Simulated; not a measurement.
`N[Si](N)([SiH3])Cl` and `CO[Si](N)([SiH3])Cl` differ in one atom or group.

PBE0-D4/def2-TZVP geometries, multiplicity 1. Each molecule was computed in one conformer, which needn't be the lowest.

```json
{"property": "LUMO energy (B3LYP/def2-TZVPP) / eV", "`N[Si](N)([SiH3])Cl`": "0.07"}
{"property": "HOMO–LUMO gap (PBE/def2-TZVPP) / eV", "`N[Si](N)([SiH3])Cl`": "5.48"}
{"property": "LUMO energy (PBE0/def2-TZVPP) / eV", "`N[Si](N)([SiH3])Cl`": "0.25"}
{"property": "size of the dipole moment (ωB97M-V/def2-TZVPP) / D", "`N[Si](N)([SiH3])Cl`": "2.09"}
{"property": "HOMO energy (PBE/def2-TZVPP) / eV", "`N[Si](N)([SiH3])Cl`": "-6.06"}
{"property": "LUMO energy (ωB97M-V/def2-TZVPP) / eV", "`N[Si](N)([SiH3])Cl`": "1.96"}
```

**Question.** Give the same properties after the change, and the shifts. (Best estimate.)

**Answer.** Computed: 
```csv
property,`CO[Si](N)([SiH3])Cl`,shift
LUMO energy (B3LYP/def2-TZVPP) / eV,-0.03,-0.10
HOMO–LUMO gap (PBE/def2-TZVPP) / eV,5.57,0.09
LUMO energy (PBE0/def2-TZVPP) / eV,0.16,-0.09
size of the dipole moment (ωB97M-V/def2-TZVPP) / D,2.32,0.23
HOMO energy (PBE/def2-TZVPP) / eV,-6.26,-0.20
LUMO energy (ωB97M-V/def2-TZVPP) / eV,1.84,-0.12
```

With PBE0 the HOMO falls by 0.23 eV and the LUMO falls by 0.09 eV, so the gap widens by about 0.14 eV. PBE moves the HOMO by -0.20 eV and ωB97M-V by -0.26 eV. Dipoles are sizes alone; their direction can turn.

B3LYP here is the variant with VWN-RPA as its local correlation; programs differ in this.

Positive LUMOs are unbound, so they and the gaps depend on the basis.

Wall times of runs on species here (12 to 14 atoms): PBE0-D4/def2-TZVPP single point (2 runs), 1.8 to 4.7 s each on 2 to 4 threads, plus one NVIDIA H100 GPU for one of the runs; PBE0-D4/def2-TZVP vibrational analysis, 3.4 min on 4 threads. They ran on AMD EPYC 7R13 or Arm Neoverse V1. The hosts and some GPUs were shared with other jobs. The program was a development build.
